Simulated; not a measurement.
`C[NH][Ga]([CH3])[CH3]` → `[CH2]` (triplet) + `C[NH][GaH][CH3]` at 700 K and 1 bar (formal loss of a carbene).

Calculated with an electronic-structure code (gas phase, PBE0-D4/def2-TZVP geometries, no zero-point term in ΔE). CBS: MP2 limit from def2 TZ/QZ plus the TZ coupled-cluster correction, frozen cores. This one scheme is used for every species. Triplets are unrestricted, without spin–orbit coupling. For Ga outer-core shells are correlated without core-valence functions, which leaves a few kJ/mol of doubt a bond. Scalar relativity is left out up to krypton. Each species was taken in one conformer, which may not be the lowest.

| species | CCSD(T)/CBS energy (Eh) | H − E (kJ/mol) | S (J/(mol·K)) |
| --- | --- | --- | --- |
| `C[NH][Ga]([CH3])[CH3]` | -2098.84965 | 430.7 | 558.1 |
| `[CH2]` (triplet) | -39.09499 | 70.4 | 226.8 |
| `C[NH][GaH][CH3]` | -2059.57505 | 334.6 | 481.8 |

H − E and S are ideal-gas, rigid-rotor, harmonic terms from PBE0-D4/def2-TZVP, for one conformer and one mirror image of each species, with the whole ground term of open shells counted as degenerate. 1 Eh = 2625.50 kJ/mol, R = 8.31446 J/(mol·K).

Problem. By hand: ΔE, ΔH, ΔS and ΔG.

Solution. ΔE = (-39.09499) + (-2059.57505) − (-2098.84965) = 0.17961 Eh = 471.6 kJ/mol. Δ(H − E) = 70.4 + 334.6 − 430.7 = -25.7, so ΔH = 445.9 kJ/mol. ΔS = 226.8 + 481.8 − 558.1 = 150.5 J/(mol·K). ΔG = 445.9 − 700 × (150.5)/1000 = 340.5 kJ/mol.

Problem. By hand: the equilibrium constant, and the temperature at which ΔG would vanish if ΔH and ΔS stayed fixed.

Solution. log₁₀ K = −ΔG/(RT ln 10) = -25.4. ΔG = 0 at ΔH/ΔS = 2963 K, far beyond where these terms or the molecules hold.

The number of gas molecules changes by +1, which sets the sign of ΔS. A doubt of 5 kJ/mol in ΔE shifts log₁₀ K by 0.4 here. Other conformers and mirror images would add mixing entropy, several J/(mol·K) or more a flexible species. Modes under 60 cm⁻¹, often nearly free rotors, make the harmonic entropy too high. A triplet takes part, so the spin changes. These are equilibria of isolated gas molecules and say nothing of rates. Largest T1 diagnostic: 0.013 (customary marks: 0.02 for closed shells, 0.045 for open ones).

Wall times of runs on species here (3 to 15 atoms): PBE0-D4/def2-TZVP relaxation (3 runs), 2.4 to 76 s each on 2 to 4 threads, plus one NVIDIA H100 GPU for one of the runs; PBE0-D4/def2-TZVP vibrational analysis (3 runs), 1.9 s to 2.4 min each on 2 to 4 threads, plus one NVIDIA H100 GPU for one of the runs. They ran on AMD EPYC 7B13 or AMD EPYC 7R13. The hosts and some GPUs were shared, and the program was a development build.
